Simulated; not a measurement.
All-electron atom: Po XLVIII in [Kr] 4d1 (the NIST ground configuration).

Method: scalar-relativistic Kohn-Sham, LDA (Slater exchange, VWN5 correlation), spin-polarised, spherical densities, finite nucleus; open shells are filled with parallel spins first (spin-orbit coupling, left out, can overturn this in heavy ions); Fermi nuclear charge, rms radius 5.5628 fm; computed with a radial shooting solver on a logarithmic mesh with Libxc functionals.

Energy parts (Ry):
total: -41270.0633
kinetic: 47345.2810
electron-nucleus: -96355.5319
Hartree: 8330.3915
exchange-correlation: -590.2038

Orbitals (lengths in bohr, moments of r in powers of bohr; <r^-3> diverges for s and p1/2; r(max) is where P^2 peaks):
| orbital | occ. | eigenvalue (Ry) | <r^-3> | r(max) | <r^4> |
|---|---|---|---|---|---|
| 1s up | 1 | -7019.883 | - | 0.009489 | 3.143e-07 |
| 1s down | 1 | -7019.879 | - | 0.009489 | 3.143e-07 |
| 2s up | 1 | -1409.964 | - | 0.05528 | 0.00004469 |
| 2s down | 1 | -1409.863 | - | 0.05528 | 0.00004469 |
| 2p up | 3 | -1229.352 | 32580 | 0.04622 | 0.00003758 |
| 2p down | 3 | -1229.265 | 32580 | 0.04622 | 0.00003757 |
| 3s up | 1 | -467.8635 | - | 0.1550 | 0.001512 |
| 3s down | 1 | -467.7914 | - | 0.1550 | 0.001511 |
| 3p up | 3 | -416.1333 | 7877 | 0.1553 | 0.001669 |
| 3p down | 3 | -416.0561 | 7878 | 0.1553 | 0.001668 |
| 3d up | 5 | -366.3705 | 945.7 | 0.1261 | 0.001240 |
| 3d down | 5 | -366.2755 | 945.7 | 0.1261 | 0.001239 |
| 4s up | 1 | -217.5487 | - | 0.3303 | 0.02225 |
| 4s down | 1 | -217.2874 | - | 0.3302 | 0.02226 |
| 4p up | 3 | -198.3829 | 2611 | 0.3427 | 0.02630 |
| 4p down | 3 | -198.1254 | 2610 | 0.3427 | 0.02633 |
| 4d up | 1 | -178.7183 | 307.6 | 0.3359 | 0.02681 |
| 4d down | 0 | -178.4603 | 307.5 | 0.3359 | 0.02684 |

The highest occupied level is 4d up at -2431.6 eV. The electron density at the nucleus is 3.476e+06 e/bohr^3 (large components only). For comparison, the ionisation energy in NIST's Atomic Spectra Database is 2480 eV (theoretical). In exact Kohn-Sham theory the highest level is minus the ionisation energy; the functional's error, spin-orbit coupling or QED terms that a run lacks, the filling of open shells and the uncertainty of a tabulated value can all part the two. The density falls to 0.001 e/bohr^3 at r = 0.91 bohr. Summed over all electrons, <r^2> = 1.777 bohr^2, which gives a Langevin (diamagnetic) susceptibility term of -1.41 x 10^-6 cm^3/mol. Spin moment in Bohr magnetons: 1.

Time and hardware: the calculation behind this took 0.17 s of wall time on one thread (processor not recorded).
